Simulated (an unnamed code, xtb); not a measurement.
One start relaxed at several levels (xtb for GFN2-xTB, else the unnamed code in def2-TZVP; the unnamed code runs restricted): Cl3K3, start arrangement: octahedron, atoms in the order K-Cl-K-Cl-K-Cl.

```xyz
6

K      0.6782     1.4377     1.5133
Cl    -0.1154     1.6080    -1.4760
K     -2.0756     0.3766     0.5725
Cl     0.1154    -1.6080     1.4760
K      2.0756    -0.3766    -0.5725
Cl    -0.6782    -1.4377    -1.5133
```
Charge 0, spin multiplicity 1.

Bonds are judged by distance (1.2 times the sum of covalent radii, 1.32 for bridging hydrogen, 1.5 where pieces are held stiffly; atoms across a flat four-ring of two O, N, S or halogen bridges, and doubly bridged s-block atoms, are not joined).

| level | first stationary point | lowering from it (kcal/mol) | final structure | point group | Cl–K bonds (Å) | lowest mode (cm⁻¹) | rough cost (core-s, shared machine) |
|---|---|---|---|---|---|---|---|
| GFN2-xTB | minimum | 0.0 | network as at the start; three-dimensional, 8 bonds (1 Cl with 2 neighbours, 2 Cl with 3 neighbours, 1 K with 2 neighbours, 2 K with 3 neighbours) | C2v | 2.719 to 3.048 | 22 | - |
| PBE-D3(BJ) | minimum | 0.0 | network as at the start; three-dimensional, 8 bonds (1 Cl with 2 neighbours, 2 Cl with 3 neighbours, 1 K with 2 neighbours, 2 K with 3 neighbours) | C2v | 2.877 to 3.126 | 56 | 200 |

GFN2-xTB: Another start of this set ends 5.36 kcal/mol lower at this level (planar, 7 bonds (2 Cl with 2 neighbours, 1 Cl with 3 neighbours, 2 K with 2 neighbours, 1 K with 3 neighbours); C2v).
PBE-D3(BJ): Another start of this set ends 1.26 kcal/mol lower at this level (planar, 7 bonds (2 Cl with 2 neighbours, 1 Cl with 3 neighbours, 2 K with 2 neighbours, 1 K with 3 neighbours); C2v).
